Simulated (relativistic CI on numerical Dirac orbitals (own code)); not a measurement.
Line list: Electric-dipole lines, Rn III

These numbers are calculated, not measured: Dirac-Coulomb-Breit CI, separate exchange-only KLI orbitals for each configuration, model QED (radiative potential, 1s self-energy scaled to tabulated hydrogen-like ionisation energies), valence Slater integrals scaled by 0.85, P86 correlation energy added to each configuration (own radial code, finite nucleus).

Configuration list (outside the closed core [Xe] 4f14 5d10): 6s²6p⁴, 6s²6p³6d, 6s6p⁵, 6s²6p³6f, 6s²6p³7s, 6p⁶, 6s²6p³7p, 6s6p⁴6d, 6s²6p³5f, 6s²6p³8s, 6s²6p³7d, 6s²6p³8p, 6s²6p³9s, 6s²6p³5g, 6s²6p³8d, 6s6p⁴6f, 6s²6p³9p, 6s²6p³7f, 6s²6p²5f6d, 6s²6p²6d6f, 6s6p⁴7s, 6p⁵7s, 6s6p³6d², 6p⁵6d, 6s²6p²6d², 6s²6p6d³, 6s²6p6d²6f, 6s²6p6d²7s, 6s²6p6d²7p, 6s6p²6d³, 6s²6p²5f², 6s²6p5f²6d, 6s²6p5f²6f, 6s²6p5f²7s, 6s²6p5f²7p, 6s6p²5f²6d, 6s²6p²7s², 6s²6p6d7s², 6s²6p6f7s², 6s²6p7s²7p, 6s6p²6d7s². Double excitations out of closed p, d and f shells are left out; levels of such configurations are missing from the list, as are those of other unlisted configurations, and high levels can miss mixing partners. These lack a partner that the ground configuration has and come out too high: 6s²6p³5f, 6s²6p³8s, 6s²6p³7d, 6s²6p³8p, 6s²6p³9s.

| λ vac (Å) | Lower | Upper | A (s⁻¹) | E lower (cm⁻¹) | E upper (cm⁻¹) |
| --- | --- | --- | --- | --- | --- |
| 470.94 | 6s²6p⁴ ³P2 [1] | 6s²6p³7d ³D°2 [188] | 5.91e+09 | 0.0 | 212342.4 |
| 561.16 | 6s²6p⁴ ¹D2 [4] | 6s²6p³7d ¹P°1 [202] | 1.49e+10 | 37893.2 | 216096.8 |
| 563.62 | 6s²6p⁴ ¹D2 [4] | 6s²6p³7d ¹F°3 [199] | 6.07e+09 | 37893.2 | 215316.3 |
| 563.92 | 6s²6p⁴ ³P2 [1] | 6s²6p³7d ³D°3 [78] | 7.62e+09 | 0.0 | 177331.5 |
| 563.96 | 6s²6p⁴ ³P1 [3] | 6s²6p³8s ¹D°2 [179] | 5.15e+09 | 31791.8 | 209110.5 |
| 564.51 | 6s²6p⁴ ¹D2 [4] | 6s²6p³7d ¹D°2 [197] | 5.56e+09 | 37893.2 | 215038.9 |
| 569.31 | 6s²6p⁴ ³P2 [1] | 6s²6p³7d ³D°2 [76] | 6.93e+09 | 0.0 | 175650.4 |
| 593.65 | 6s²6p⁴ ¹S0 [2] | 6s²6p³7d ³D°1 [81] | 7.96e+09 | 10518.0 | 178966.0 |
| 599.80 | 6s²6p⁴ ³P2 [1] | 6s6p⁵ ³P°1 [60] | 9.17e+09 | 0.0 | 166722.4 |
| 612.95 | 6s²6p⁴ ³P1 [3] | 6s²6p³6d ³P°0 [126] | 1.98e+10 | 31791.8 | 194936.9 |
| 633.54 | 6s²6p⁴ ¹D2 [4] | 6s²6p³6d ¹P°1 [127] | 7.14e+09 | 37893.2 | 195736.0 |
| 638.30 | 6s²6p⁴ ³P2 [1] | 6s²6p³6d ¹D°2 [49] | 1.27e+10 | 0.0 | 156666.1 |
| 651.40 | 6s²6p⁴ ³P2 [1] | 6s²6p³6d ³S°1 [42] | 5.80e+09 | 0.0 | 153514.4 |
| 651.91 | 6s²6p⁴ ¹D2 [4] | 6s²6p³6d ³D°2 [117] | 5.68e+09 | 37893.2 | 191289.8 |
| 655.81 | 6s²6p⁴ ¹D2 [4] | 6s²6p³6d ¹F°3 [114] | 8.95e+09 | 37893.2 | 190377.0 |
| 658.37 | 6s²6p⁴ ¹S0 [2] | 6s²6p³6d ³D°1 [56] | 5.59e+09 | 10518.0 | 162407.8 |
| 666.33 | 6s²6p⁴ ³P2 [1] | 6s²6p³6d ³D°3 [39] | 1.31e+10 | 0.0 | 150076.3 |
| 731.35 | 6s²6p⁴ ³P1 [3] | 6s²6p³6d ³P°2 [62] | 7.74e+09 | 31791.8 | 168526.0 |
| 751.77 | 6s²6p⁴ ³P0 [5] | 6s²6p³7d ³S°1 [178] | 1.10e+10 | 75926.5 | 208946.6 |
| 765.50 | 6s²6p⁴ ¹D2 [4] | 6s²6p³6d ³P°2 [62] | 8.15e+09 | 37893.2 | 168526.0 |
| 787.70 | 6s²6p⁴ ³P1 [3] | 6s²6p³6d ³F°2 [53] | 3.39e+09 | 31791.8 | 158743.9 |
| 810.68 | 6s²6p⁴ ¹D2 [4] | 6s²6p³6d ³F°3 [54] | 7.01e+09 | 37893.2 | 161246.3 |
| 827.47 | 6s²6p⁴ ¹D2 [4] | 6s²6p³6d ³F°2 [53] | 2.80e+09 | 37893.2 | 158743.9 |
| 830.56 | 6s²6p⁴ ³P2 [1] | 6s²6p³6d ³D°3 [14] | 5.24e+09 | 0.0 | 120400.8 |
| 894.68 | 6s²6p⁴ ¹S0 [2] | 6s²6p³6d ³D°1 [15] | 3.73e+09 | 10518.0 | 122289.4 |
| 927.57 | 6s²6p⁴ ³P2 [1] | 6s²6p³7s ⁵S°2 [9] | 1.68e+09 | 0.0 | 107808.0 |
| 2567.8 | 6s²6p³7p ⁵P2 [19] | 6s²6p³7d ⁵D°3 [70] | 4.99e+08 | 133581.0 | 172524.6 |
| 2867.4 | 6s²6p³7p ³P2 [30] | 6s²6p³7d ³D°3 [78] | 4.91e+08 | 142457.1 | 177331.5 |
| 3026.6 | 6s²6p³7p ⁵P3 [27] | 6s²6p³7d ⁵D°4 [72] | 5.82e+08 | 139943.4 | 172984.0 |
| 3111.8 | 6s²6p³7s ⁵S°2 [9] | 6s²6p³7p ⁵P3 [27] | 3.25e+08 | 107808.0 | 139943.4 |

Terms are leading LS components. Brackets give the number of a level in order of energy, since labels repeat. The list gives strong lines, with weight on those to low levels, without lines whose two gauges differ by over a factor of 2.5, among the lowest 313 of 8219 levels, so that lines to higher ones, which can be the strongest, are missing, and without lines across small gaps between configurations, and without 52 lines that miss the measured interval by over 3.5 %, start from a term whose rates miss tabulated ones by over 60 %, have gauges far apart or, lacking measured levels, span too small a gap for the errors found; lines with a level outside our table were not tested and can miss by more. Levels whose partners in the same complex of configurations lie outside the list can be far off, and so can their lines. Rates are taken at the computed energies, electric ones in the length gauge.

Correlation outside the listed configurations is missing or only estimated: errors of thousands of cm⁻¹ between configurations and terms are usual at this charge. Rates and lifetimes follow the computed energies and can be off by large factors. The fine structure of a lone outer electron comes out too small, for d and f at times inverted, and misplaced configurations move strength between like terms.

LS names give the leading component of a level, which can be under half, so a name can repeat, a term be missing and a line seem to break the LS rules.

Cost: the calculation behind this took 23 s on one thread of Arm Neoverse V2. The host was shared with other jobs.
